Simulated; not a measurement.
These are r2SCAN0/cc-pVTZ // PBE0-D3(BJ)/def2-TZVP values and carry that method's errors.

Input:
```yaml
crystal:
  periodic: [false, false, false]
  atoms:
    - { symbol: C, position_ang: [1.274184, -0.220637, -0.116478] }
    - { symbol: Si, position_ang: [-0.514967, 0.020013, -0.014696] }
    - { symbol: H, position_ang: [2.31675, -0.051474, 0.100916] }
    - { symbol: H, position_ang: [-0.88197, 1.410933, -0.401235] }
    - { symbol: H, position_ang: [-1.002169, -0.231651, 1.370206] }
    - { symbol: H, position_ang: [-1.191828, -0.927183, -0.93871] }
basis:
  gaussian: { orbitals: cc-pVTZ }
hamiltonian:
  xc: r2scan0
magnetization:
  spin_polarized: true
  initial_magnetization: 2
```

Output:

```
WARN dft: RAYON_NUM_THREADS=2 ignored (pool sized by the plan → 2); use --threads N
Functional definition: r2SCAN0
697 factors; their error is unknown
mean field evaluation 1: about -8973.7173 eV, gradient 1.6e1 eV
mean field evaluation 2: about -8974.1566 eV, gradient 1.3e1 eV
mean field evaluation 4: about -8975.1788 eV, gradient 4.5e-1 eV
mean field evaluation 8: about -8975.2109 eV, gradient 1.2e-1 eV
mean field evaluation 16: about -8975.2110 eV, gradient 5.1e-5 eV
mean field -8975.21097827 eV, -329.8329198349 hartree, gradient 5.1e-5 eV, S^2 2.016749; 0 other end points of the search recorded, 0 dependent functions left out
reference -8975.21098788 eV, -329.8329201880 hartree; 13, 11 occupied and 107, 109 virtual orbitals, 697 factors
Total energy: -8975.21098788 eV, -329.8329201880 hartree
```
